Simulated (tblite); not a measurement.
Parent: `[CH3:1][SiH2:2][CH2:3][C@@H:4]1[CH2:5][CH2:6][Si@H:7]1[F:8]` with C1–Si2–C3–C4 58°, Si2–C3–C4–C5 177°, C3–C4–C5–C6 -138°, C4–C5–C6–Si7 13°, C5–C6–Si7–F8 -123°, C3–C4–Si7–C6 131°, C5H13FSi2.

Computed geometry: GFN2-xTB, gas phase. One conformer each, not checked by frequencies here.

| coordinate of the parent | value |
| --- | --- |
| C1–Si2 | 1.898 Å |
| Si2–C3 | 1.905 Å |
| C3–C4 | 1.523 Å |
| C4–C5 | 1.550 Å |
| C5–C6 | 1.544 Å |
| C6–Si7 | 1.904 Å |
| Si7–F8 | 1.621 Å |
| C4–Si7 | 1.910 Å |
| C1–Si2–C3 | 110.3° |
| Si2–C3–C4 | 113.9° |
| C3–C4–C5 | 115.1° |
| C3–C4–Si7 | 121.0° |
| C5–C4–Si7 | 90.3° |
| C4–C5–C6 | 99.8° |
| C5–C6–Si7 | 90.7° |
| C6–Si7–F8 | 115.9° |
| C4–Si7–C6 | 76.7° |
| C4–Si7–F8 | 115.8° |

Q: How does the shared frame change in `[CH:1]#[C:2][Si@@H:3]([CH3:4])[CH2:5][C@H:6]1[CH2:7][CH2:8][Si@@H:9]1[F:10]` with C2–Si3–C5–C6 -177°, Si3–C5–C6–C7 -177°, C5–C6–C7–C8 137°, C6–C7–C8–Si9 -13°, C7–C8–Si9–F10 122°, C5–C6–Si9–C8 -130°, C7H13FSi2? Atoms pair as C1 = C4, Si2 = Si3, C3 = C5, C4 = C6, C5 = C7, C6 = C8, Si7 = Si9, F8 = F10 (parent first).

A: 
| parent | relative | value in the relative | change |
| --- | --- | --- | --- |
| C1–Si2 | C4–Si3 | 1.901 Å | +0.003 |
| Si2–C3 | Si3–C5 | 1.907 Å | +0.002 |
| C3–C4 | C5–C6 | 1.523 Å | 0.000 |
| C4–C5 | C6–C7 | 1.551 Å | +0.001 |
| C5–C6 | C7–C8 | 1.545 Å | +0.001 |
| C6–Si7 | C8–Si9 | 1.904 Å | 0.000 |
| Si7–F8 | Si9–F10 | 1.621 Å | 0.000 |
| C4–Si7 | C6–Si9 | 1.910 Å | 0.000 |
| C1–Si2–C3 | C4–Si3–C5 | 111.0° | +0.7 |
| Si2–C3–C4 | Si3–C5–C6 | 113.8° | -0.1 |
| C3–C4–C5 | C5–C6–C7 | 115.0° | -0.1 |
| C3–C4–Si7 | C5–C6–Si9 | 121.0° | 0.0 |
| C5–C4–Si7 | C7–C6–Si9 | 90.3° | 0.0 |
| C4–C5–C6 | C6–C7–C8 | 99.9° | +0.1 |
| C5–C6–Si7 | C7–C8–Si9 | 90.7° | 0.0 |
| C6–Si7–F8 | C8–Si9–F10 | 116.1° | +0.2 |
| C4–Si7–C6 | C6–Si9–C8 | 76.8° | +0.1 |
| C4–Si7–F8 | C6–Si9–F10 | 115.3° | -0.5 |

No shared bond changes by more than 0.004 Å. Bonds of the relative outside the shared frame: C1≡C2 1.202, C2–Si3 1.856 Å. Point group C1 → C1.

Q: How does the shared frame change in `[F:1][Si@@H:2]1[CH2:3][CH2:4][C@@H:5]1[CH2:6][SiH3:7]` with C4–C5–C6–Si7 180°, C4H11FSi2? Atoms pair as Si2 = Si7, C3 = C6, C4 = C5, C5 = C4, C6 = C3, Si7 = Si2, F8 = F1 (parent first).

A: 
```tsv
parent	relative	value in the relative	change
Si2–C3	Si7–C6	1.899 Å	-0.006
C3–C4	C6–C5	1.525 Å	+0.002
C4–C5	C5–C4	1.553 Å	+0.003
C5–C6	C4–C3	1.547 Å	+0.003
C6–Si7	C3–Si2	1.904 Å	0.000
Si7–F8	Si2–F1	1.620 Å	-0.001
C4–Si7	C5–Si2	1.912 Å	+0.002
Si2–C3–C4	Si7–C6–C5	113.0°	-0.9
C3–C4–C5	C6–C5–C4	114.9°	-0.2
C3–C4–Si7	C6–C5–Si2	118.6°	-2.4
C5–C4–Si7	C4–C5–Si2	90.7°	+0.4
C4–C5–C6	C5–C4–C3	100.3°	+0.5
C5–C6–Si7	C4–C3–Si2	91.2°	+0.5
C6–Si7–F8	C3–Si2–F1	112.9°	-3.0
C4–Si7–C6	C5–Si2–C3	77.2°	+0.5
C4–Si7–F8	C5–Si2–F1	113.4°	-2.4
```

Of the parent's bonds, Si2–C3 changes most (-0.006 Å). Point group C1 → C1.

Q: How does the shared frame change in `[CH3:1][SiH2:2][SiH2:3][C@@H:4]1[CH2:5][CH2:6][Si@H:7]1[F:8]` with C1–Si2–Si3–C4 -90°, Si2–Si3–C4–C5 175°, Si3–C4–C5–C6 -137°, C4–C5–C6–Si7 11°, C5–C6–Si7–F8 -122°, Si3–C4–Si7–C6 131°, C4H13FSi3? Atoms pair as C4 = C4, C5 = C5, C6 = C6, Si7 = Si7, F8 = F8 (parent first).

A: 
```json
{"parent": "C4–C5", "relative": "C4–C5", "value in the relative": "1.550 Å", "change": "0.000"}
{"parent": "C5–C6", "relative": "C5–C6", "value in the relative": "1.544 Å", "change": "0.000"}
{"parent": "C6–Si7", "relative": "C6–Si7", "value in the relative": "1.901 Å", "change": "-0.003"}
{"parent": "Si7–F8", "relative": "Si7–F8", "value in the relative": "1.622 Å", "change": "+0.001"}
{"parent": "C4–Si7", "relative": "C4–Si7", "value in the relative": "1.906 Å", "change": "-0.004"}
{"parent": "C5–C4–Si7", "relative": "C5–C4–Si7", "value in the relative": "90.3°", "change": "0.0"}
{"parent": "C4–C5–C6", "relative": "C4–C5–C6", "value in the relative": "100.0°", "change": "+0.2"}
{"parent": "C5–C6–Si7", "relative": "C5–C6–Si7", "value in the relative": "90.7°", "change": "0.0"}
{"parent": "C6–Si7–F8", "relative": "C6–Si7–F8", "value in the relative": "116.3°", "change": "+0.4"}
{"parent": "C4–Si7–C6", "relative": "C4–Si7–C6", "value in the relative": "77.1°", "change": "+0.4"}
{"parent": "C4–Si7–F8", "relative": "C4–Si7–F8", "value in the relative": "115.9°", "change": "+0.1"}
```

Of the parent's bonds, C6–Si7 and C4–Si7 change most and about equally (-0.004 to -0.003 Å). Bonds of the relative outside the shared frame: C1–Si2 1.902, Si2–Si3 2.311, Si3–C4 1.901 Å. Point group C1 → C1.

Timing: 4 timed runs behind this (GFN2-xTB geometry optimisation; inputs of 18 to 23 atoms) needed 0.82 to 2.9 s of wall time each, on one thread of Arm Neoverse N1 or Arm Neoverse V1. The hosts were shared with other jobs.
